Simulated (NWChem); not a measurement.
|  | SMILES | formula | geometry optimised at |
|---|---|---|---|
| A | C#C/C=C/C#N | C5H3N | PBE-D3(BJ)/def2-SVP |
| B | C=CC#CC | C5H6 | PBE0/def2-SVP |
| C | C#C[SiH2]O | C2H4OSi | PBE-D3(BJ)/def2-SVP |
| D | [OH][Au]<-[OH2] | AuH3O2 | PBE-D3(BJ)/def2-SVP |

**Question.** Rank by dipole moment, lowest first, as NWChem gives it at RPBE/def2-SVP; def2 core potentials past Kr. Flexible species stand in one conformer each, which need not be the lowest.

**Answer.** B (0.75 D), C (1.66 D), A (3.89 D), D (5.47 D)
